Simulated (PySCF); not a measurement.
FH₅O₃Si₂. Atoms are numbered in the order given.

```xyz
11

O      0.9969    -1.4000    -0.1144
Si     0.7278     0.2166    -0.1040
O      1.6615     0.9107     1.0545
F      1.1216     0.8890    -1.5214
O     -0.8724     0.4372     0.1115
Si    -2.1792    -0.5828     0.3235
H      1.8990    -1.7137     0.0006
H      1.7528     1.8687     1.0442
H     -2.3318    -1.4762    -0.8574
H     -1.9942    -1.4048     1.5512
H     -3.3887     0.2691     0.4693
```
Charge 0, spin multiplicity 1.

The structure is a stationary point at ωB97X-D3(BJ)/def2-SVP. The values are those of a single conformer.

Level of theory: HF/def2-TZVP run with PySCF.

Atomic charges (e):

```json
[
 {"atom": "O1", "meta-Löwdin": "-0.81", "Löwdin": "-0.12", "IAO": "-0.86"},
 {"atom": "Si2", "meta-Löwdin": "1.87", "Löwdin": "-0.13", "IAO": "1.99"},
 {"atom": "O3", "meta-Löwdin": "-0.81", "Löwdin": "-0.13", "IAO": "-0.86"},
 {"atom": "F4", "meta-Löwdin": "-0.56", "Löwdin": "-0.05", "IAO": "-0.59"},
 {"atom": "O5", "meta-Löwdin": "-0.93", "Löwdin": "-0.05", "IAO": "-0.98"},
 {"atom": "Si6", "meta-Löwdin": "[?]", "Löwdin": "0.27", "IAO": "1.08"},
 {"atom": "H7", "meta-Löwdin": "[?]", "Löwdin": "0.19", "IAO": "0.39"},
 {"atom": "H8", "meta-Löwdin": "[?]", "Löwdin": "0.19", "IAO": "0.39"},
 {"atom": "H9", "meta-Löwdin": "[?]", "Löwdin": "-0.06", "IAO": "-0.19"},
 {"atom": "H10", "meta-Löwdin": "[?]", "Löwdin": "-0.06", "IAO": "-0.19"},
 {"atom": "H11", "meta-Löwdin": "[?]", "Löwdin": "-0.06", "IAO": "-0.19"}
]
```

**Question.** Complete the blanks. (The exact figures need the calculation; the answer reports its results.)

**Answer.** 
- Si6, meta-Löwdin: 0.94
- H7, meta-Löwdin: 0.37
- H8, meta-Löwdin: 0.37
- H9, meta-Löwdin: -0.15
- H10, meta-Löwdin: -0.15
- H11, meta-Löwdin: -0.15

**Question.** Give the Mayer and Wiberg (Löwdin basis) orders of the bonds. (The exact figures need the calculation; the answer reports its results.)

**Answer.** 
```json
[
 {"bond": "O1–Si2", "Mayer": "1.12", "Wiberg": "1.62"},
 {"bond": "Si2–O3", "Mayer": "1.13", "Wiberg": "1.63"},
 {"bond": "Si2–F4", "Mayer": "0.98", "Wiberg": "1.59"},
 {"bond": "Si2–O5", "Mayer": "1.11", "Wiberg": "1.54"},
 {"bond": "O5–Si6", "Mayer": "0.98", "Wiberg": "1.47"},
 {"bond": "O1–H7", "Mayer": "0.86", "Wiberg": "1.01"},
 {"bond": "O3–H8", "Mayer": "0.86", "Wiberg": "1.01"},
 {"bond": "Si6–H9", "Mayer": "0.97", "Wiberg": "0.97"},
 {"bond": "Si6–H10", "Mayer": "0.97", "Wiberg": "0.97"},
 {"bond": "Si6–H11", "Mayer": "0.97", "Wiberg": "0.97"}
]
```
